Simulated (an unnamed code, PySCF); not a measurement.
Breaking the C4–H5 bond in CH4GeO (SMILES C[O][GeH]) (multiplicity 1 held, fragments rigid). Energies count from the point at 1.093 Å.
Geometry at that point (charge 0, multiplicity 1):
```xyz
7

Ge    -0.309    -0.440     0.613
H     -1.339    -0.762    -0.602
O      0.736     0.653    -0.336
C      0.602     1.034    -1.695
H      0.500     2.120    -1.757
H      1.502     0.741    -2.242
H     -0.270     0.564    -2.161
```

Restricted levels (R-, RO-) in cc, def2 and unpolarised 6-31G sets keep to the state of the molecule at rest. Unrestricted levels (U-) break spin symmetry where that is lower. Active spaces are followed from a long bond inwards. Curves can end on different states.

Cores are frozen in the correlated methods. Filled d and f shells under p-block atoms count as core. Rows in LANL2DZ carry no dispersion term and start afresh at each structure. LANL2DZ brings its own core potentials from Na on.

The values were computed with the unnamed code with Gaussian orbitals; PySCF for LANL2DZ rows. Each number belongs to the level named beside it.

| level | energy at R = 3.497 Å (kJ/mol) |
|---|---|
| R-HF/cc-pVTZ | 744.8 |
| U-PBE/cc-pVTZ | 437.2 |
| U-r2SCAN/cc-pVTZ | 434.8 |
| R-B3LYP/LANL2DZ | 598.4 |
| R-MP2/cc-pVTZ | 606.7 |
| R-SCS-MP2/cc-pVTZ | 584.6 |
| R-CCSD(T)/cc-pVTZ | 387.3 |
| CASSCF(2,2)/cc-pVTZ | 409.2 |
| FIC-MRCISD+Q on CASSCF(2,2)/cc-pVTZ | … |

With the bond stretched this far, CCSD(T) on a closed-shell reference breaks down: the low R-CCSD(T) value is a failure of the method, not the bond's true energy.

### Question
Some entries are withheld; supply them.

### Answer

- FIC-MRCISD+Q on CASSCF(2,2)/cc-pVTZ, energy at R = 3.497 Å (kJ/mol): 453.3

Doubts at one or more of the structures used: a restricted determinant that unrestricted orbitals would lower (R-HF/cc-pVTZ, R-MP2/cc-pVTZ, R-SCS-MP2/cc-pVTZ, R-CCSD(T)/cc-pVTZ); a spin-contaminated determinant (U-PBE/cc-pVTZ, U-r2SCAN/cc-pVTZ); other coupled-cluster roots lie near (R-CCSD(T)/cc-pVTZ); T1 above 0.05 (R-CCSD(T)/cc-pVTZ).
